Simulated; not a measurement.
Species: Np3+. Configuration: [Hg] 5f4 6p4 6f2 (not the ground configuration).

Calculated with a radial shooting solver on a logarithmic mesh with Libxc functionals: scalar-relativistic Kohn-Sham, SOGGA, spin-polarised, spherical densities, finite nucleus; open shells are filled with parallel spins first (spin-orbit coupling, left out, can overturn this in heavy ions); Fermi nuclear charge, rms radius 5.7436 fm.

Energy parts (eV):
| part | energy |
|---|---|
| total | -781959.35 |
| kinetic | 922435.50 |
| electron-nucleus | -1978944.72 |
| Hartree | 287400.80 |
| exchange-correlation | -12850.93 |

Orbitals (lengths in bohr, moments of r in powers of bohr; <r^-3> diverges for s and p1/2):
[
 {"orbital": "1s up", "occ.": "1", "eigenvalue (eV)": "-119023.3", "<r^-3>": "-", "<r^2>": "0.0002542"},
 {"orbital": "1s down", "occ.": "1", "eigenvalue (eV)": "-119023.2", "<r^-3>": "-", "<r^2>": "0.0002542"},
 {"orbital": "2s up", "occ.": "1", "eigenvalue (eV)": "-22380.29", "<r^-3>": "-", "<r^2>": "0.003791"},
 {"orbital": "2s down", "occ.": "1", "eigenvalue (eV)": "-22380.23", "<r^-3>": "-", "<r^2>": "0.003791"},
 {"orbital": "2p up", "occ.": "3", "eigenvalue (eV)": "-18546.51", "<r^-3>": "49710", "<r^2>": "0.003406"},
 {"orbital": "2p down", "occ.": "3", "eigenvalue (eV)": "-18546.43", "<r^-3>": "49710", "<r^2>": "0.003406"},
 {"orbital": "3s up", "occ.": "1", "eigenvalue (eV)": "-5698.997", "<r^-3>": "-", "<r^2>": "0.02428"},
 {"orbital": "3s down", "occ.": "1", "eigenvalue (eV)": "-5698.506", "<r^-3>": "-", "<r^2>": "0.02427"},
 {"orbital": "3p up", "occ.": "3", "eigenvalue (eV)": "-4636.968", "<r^-3>": "12110", "<r^2>": "0.02612"},
 {"orbital": "3p down", "occ.": "3", "eigenvalue (eV)": "-4636.455", "<r^-3>": "12110", "<r^2>": "0.02612"},
 {"orbital": "3d up", "occ.": "5", "eigenvalue (eV)": "-3726.924", "<r^-3>": "1333", "<r^2>": "0.02177"},
 {"orbital": "3d down", "occ.": "5", "eigenvalue (eV)": "-3726.511", "<r^-3>": "1333", "<r^2>": "0.02177"},
 {"orbital": "4s up", "occ.": "1", "eigenvalue (eV)": "-1489.030", "<r^-3>": "-", "<r^2>": "0.1118"},
 {"orbital": "4s down", "occ.": "1", "eigenvalue (eV)": "-1488.643", "<r^-3>": "-", "<r^2>": "0.1118"},
 {"orbital": "4p up", "occ.": "3", "eigenvalue (eV)": "-1141.988", "<r^-3>": "3202", "<r^2>": "0.1308"},
 {"orbital": "4p down", "occ.": "3", "eigenvalue (eV)": "-1141.634", "<r^-3>": "3202", "<r^2>": "0.1308"},
 {"orbital": "4d up", "occ.": "5", "eigenvalue (eV)": "-796.8630", "<r^-3>": "322.0", "<r^2>": "0.1426"},
 {"orbital": "4d down", "occ.": "5", "eigenvalue (eV)": "-796.4759", "<r^-3>": "322.0", "<r^2>": "0.1425"},
 {"orbital": "4f up", "occ.": "7", "eigenvalue (eV)": "-432.9265", "<r^-3>": "72.28", "<r^2>": "0.1411"},
 {"orbital": "4f down", "occ.": "7", "eigenvalue (eV)": "-432.3871", "<r^-3>": "72.29", "<r^2>": "0.1410"},
 {"orbital": "5s up", "occ.": "1", "eigenvalue (eV)": "-361.8128", "<r^-3>": "-", "<r^2>": "0.4773"},
 {"orbital": "5s down", "occ.": "1", "eigenvalue (eV)": "-360.1346", "<r^-3>": "-", "<r^2>": "0.4754"},
 {"orbital": "5p up", "occ.": "3", "eigenvalue (eV)": "-253.9626", "<r^-3>": "765.6", "<r^2>": "0.6083"},
 {"orbital": "5p down", "occ.": "3", "eigenvalue (eV)": "-251.8240", "<r^-3>": "771.6", "<r^2>": "0.6046"},
 {"orbital": "5d up", "occ.": "5", "eigenvalue (eV)": "-141.5281", "<r^-3>": "62.89", "<r^2>": "0.8438"},
 {"orbital": "5d down", "occ.": "5", "eigenvalue (eV)": "-138.7772", "<r^-3>": "63.80", "<r^2>": "0.8345"},
 {"orbital": "5f up", "occ.": "4", "eigenvalue (eV)": "-40.2937", "<r^-3>": "6.927", "<r^2>": "1.911"},
 {"orbital": "5f down", "occ.": "0", "eigenvalue (eV)": "-36.5772", "<r^-3>": "7.105", "<r^2>": "1.913"},
 {"orbital": "6s up", "occ.": "1", "eigenvalue (eV)": "-86.1423", "<r^-3>": "-", "<r^2>": "2.199"},
 {"orbital": "6s down", "occ.": "1", "eigenvalue (eV)": "-81.9302", "<r^-3>": "-", "<r^2>": "2.205"},
 {"orbital": "6p up", "occ.": "3", "eigenvalue (eV)": "-58.5162", "<r^-3>": "142.5", "<r^2>": "3.127"},
 {"orbital": "6p down", "occ.": "1", "eigenvalue (eV)": "-54.4772", "<r^-3>": "139.2", "<r^2>": "3.191"},
 {"orbital": "6d up", "occ.": "0", "eigenvalue (eV)": "-31.1816", "<r^-3>": "8.743", "<r^2>": "5.728"},
 {"orbital": "6d down", "occ.": "0", "eigenvalue (eV)": "-28.0539", "<r^-3>": "7.953", "<r^2>": "6.004"},
 {"orbital": "6f up", "occ.": "2", "eigenvalue (eV)": "-13.1735", "<r^-3>": "0.6545", "<r^2>": "18.99"},
 {"orbital": "7s up", "occ.": "0", "eigenvalue (eV)": "-28.3210", "<r^-3>": "-", "<r^2>": "10.06"},
 {"orbital": "7s down", "occ.": "0", "eigenvalue (eV)": "-26.0093", "<r^-3>": "-", "<r^2>": "9.981"}
]

The highest occupied level is 6f up at -13.173 eV. The configuration is held as typed, so some empty levels lie below it. The electron density at the nucleus is 7.455e+06 e/bohr^3 (large components only). The density falls to 0.001 e/bohr^3 at r = 5.27 bohr. The spin density at the nucleus is -49.84 e/bohr^3 (1s -3.43, 2s -0.44, 3s -8.76, 4s 9.21, 5s -41.42, 6s -5.00).

The calculation behind this needed 0.38 s on one thread (processor not recorded).
